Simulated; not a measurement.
Cost and result for the atomization energy of CH$_{6}$B$_{2}$Si (`CB1B[SiH2]1`) (10 atoms, 10 bonds).

```xyz
10

C    -0.564   -1.161   -1.150
B    -0.027   -0.737    0.216
B     0.511   -0.154    1.513
Si    0.453    1.533    0.683
H    -0.657   -0.305   -1.823
H     0.105   -1.886   -1.622
H    -1.553   -1.620   -1.055
H     0.877   -0.297    2.631
H     0.009    1.806   -0.709
H     0.847    2.822    1.316
```

Charge 0, multiplicity 1. All single points use the PBE0-D4/def2-TZVP geometry. Program: an electronic-structure code. All runs use 2 threads of an Arm Neoverse V2 on a shared host. Times are those of one run each, without the atoms' runs, and a repeat can differ threefold. Electronic energies, without spin–orbit coupling; frozen cores. CCSD(T)/CBS adds CCSD(T) − MP2 in def2-TZVPP to the MP2 limit, and its time is that of the two runs behind it. T1 = 0.015; the RHF reference is unstable towards UHF. B3LYP takes the VWN-RPA correlation (the form of Gaussian; ORCA's B3LYP/G).

CCSD(T)/CBS is a level of theory with its own doubt, some kJ/mol a heavy atom from the limit and from the frozen cores, so smaller differences don't rank the functionals.

```csv
level,functions,wall time,atomization (kcal/mol),difference from CCSD(T)/CBS,per bond
LDA (SPW92)/def2-TZVPP,219,1.3 s,936.4,116.1,11.6
CCSD(T)/def2-SVP,90,2.2 s,783.6,-36.7,-3.7
PBE-D4/def2-TZVPP (with forces),219,2.8 s,842.7,22.4,2.2
PBE0-D4/def2-TZVPP,219,2.8 s,832.7,12.4,1.2
CAM-B3LYP-D4/def2-TZVPP,219,3.5 s,827.8,7.5,0.7
B3LYP-D4/def2-TZVPP (with forces),219,4.3 s,829.0,8.7,0.9
r2SCAN-D4/def2-TZVPP (with forces),219,5.5 s,837.2,16.9,1.7
B2PLYP/def2-TZVPP,219,5.5 s,818.5,-1.8,-0.2
PBE-QIDH/def2-TZVPP,219,6.5 s,824.8,4.5,0.4
ωB97M-V/def2-TZVPP (with forces),219,13 s,828.3,8.0,0.8
MP2/def2-QZVPP,421,21 s,822.0,1.7,0.2
CCSD(T)/def2-TZVPP,219,56 s,802.8,-17.5,-1.7
CCSD(T)/CBS(def2),–,77 s,820.3,0.0,0.0
```

From r2SCAN to r2SCAN0 (25 % exact exchange), in def2-TZVPP and without D4, the atomization energy moves by −10.2 kcal/mol: exact exchange takes away binding that semilocal exchange gives to molecules. In def2-TZVPP, CCSD(T) changes the Hartree–Fock value by +176.7 kcal/mol (the triples alone add +12.8 kcal/mol) and MP2 changes it by +185.6 kcal/mol; breaking electron pairs costs correlation energy, which Hartree–Fock lacks. The D4 term adds +7.0 kcal/mol with B3LYP and +3.7 kcal/mol with PBE0; it sums over pairs of atoms, weighted by their polarisabilities, and B3LYP, whose exchange is more repulsive, gets the larger term.
